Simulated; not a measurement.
All-electron atom: Lr3+ in [Hg] 5f14 6p5.5 7p0.5 (fractional occupations, a model configuration).

Method: Dirac Kohn-Sham, PBE, spin-unpolarised, spherical densities, point nucleus; open shells fill j = l - 1/2 first; computed with a radial shooting solver on a logarithmic mesh with Libxc functionals.

Energy parts (eV):
| part | energy |
|---|---|
| total | -1028138.47 |
| kinetic | 1367421.93 |
| electron-nucleus | -2752970.58 |
| Hartree | 373591.21 |
| exchange-correlation | -16181.04 |

Orbitals (lengths in bohr, moments of r in powers of bohr; r(90%) holds 90 % of the orbital's charge):
orbital,occ.,eigenvalue (eV),<r>,r(90%),small-component weight
1s1/2,2,-153876.7,0.01138,0.0214,1.68e-01
2s1/2,2,-30081.39,0.04689,0.0750,4.06e-02
2p1/2,2,-29082.02,0.03730,0.0643,4.07e-02
2p3/2,4,-22235.65,0.04918,0.0801,3.25e-02
3s1/2,2,-7873.867,0.1231,0.183,1.41e-02
3p1/2,2,-7425.173,0.1149,0.175,1.41e-02
3p3/2,4,-5801.209,0.1361,0.204,1.16e-02
3d3/2,4,-5134.812,0.1165,0.181,1.15e-02
3d5/2,6,-4831.379,0.1225,0.189,1.10e-02
4s1/2,2,-2152.494,0.2651,0.380,5.34e-03
4p1/2,2,-1944.936,0.2619,0.380,5.23e-03
4p3/2,4,-1498.251,0.3018,0.435,4.30e-03
4d3/2,4,-1182.746,0.2947,0.435,4.08e-03
4d5/2,6,-1105.165,0.3059,0.451,3.87e-03
4f5/2,6,-689.4456,0.2873,0.440,3.52e-03
4f7/2,8,-667.5200,0.2926,0.447,3.44e-03
5s1/2,2,-525.1513,0.5351,0.754,1.90e-03
5p1/2,2,-438.4466,0.5499,0.781,1.79e-03
5p3/2,4,-319.8740,0.6331,0.899,1.42e-03
5d3/2,4,-196.1037,0.6870,0.996,1.19e-03
5d5/2,6,-178.8145,0.7149,1.04,1.11e-03
6s1/2,2,-99.1189,1.169,1.66,4.68e-04
6p1/2,2,-72.6527,1.289,1.85,3.81e-04
6p3/2,3.5,-53.5750,1.546,2.23,2.61e-04
5f5/2,6,-41.4688,0.9640,1.52,6.44e-04
5f7/2,8,-38.7856,0.9947,1.58,6.10e-04
7p1/2,0.5,-20.9548,3.231,4.59,6.47e-05
7p3/2,0,-18.0314,3.705,5.23,5.22e-05

The highest occupied level is 7p1/2 at -20.955 eV. The density falls to 0.001 e/bohr^3 at r = 3.76 bohr.

Run time: the calculation behind this needed 0.22 s (wall time) on one thread of Arm Neoverse V2. The host was shared with other jobs, which can slow a run.
